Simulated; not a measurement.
Values are calculated unless marked as measured or tabulated.
Correlation energies from several functionals, in hartree. Species: Mc [Rn] 5f14 6d10 7s2 7p3; Sr [Kr] 5s2; Mn [Ar] 3d5 4s2; Cr+ [Ar] 3d5; C4+ [He]. Level of theory: non-relativistic Kohn-Sham, exchange-only B88, spin-polarised, spherical densities, point nucleus (a radial shooting solver on a logarithmic mesh with Libxc functionals). Every spin shell is full or empty, so the densities are truly spherical. Functionals are evaluated on that one density, not self-consistently.

functional,Mc,Sr,Mn,Cr+,C4+
PW92,-12.515,-3.4394,-2.0501,-1.9187,-0.17280
Wigner,-6.1762,-1.9964,-1.2107,-1.1090,-0.10707
Chachiyo,-12.392,-3.3907,-2.0098,-1.8819,-0.16979
PBEsol,-8.4574,-2.1116,-1.2025,-1.1241,-0.060250
PW91,-8.1333,-2.0035,-1.1351,-1.0644,-0.056929
revTPSS,-7.6597,-1.8807,-1.0659,-0.99499,-0.050122
SCAN,-7.6669,-1.8548,-1.0566,-0.97817,-0.042855
B95,-9.5371,-2.2295,-1.2315,-1.1482,-0.063913
Tao-Mo,-7.4816,-1.7664,-0.98008,-0.91711,-0.032537

Time and hardware: 5 timed runs behind this took 0.07 to 0.4 s of wall time each (median 0.17 s), on one thread (processor not recorded).
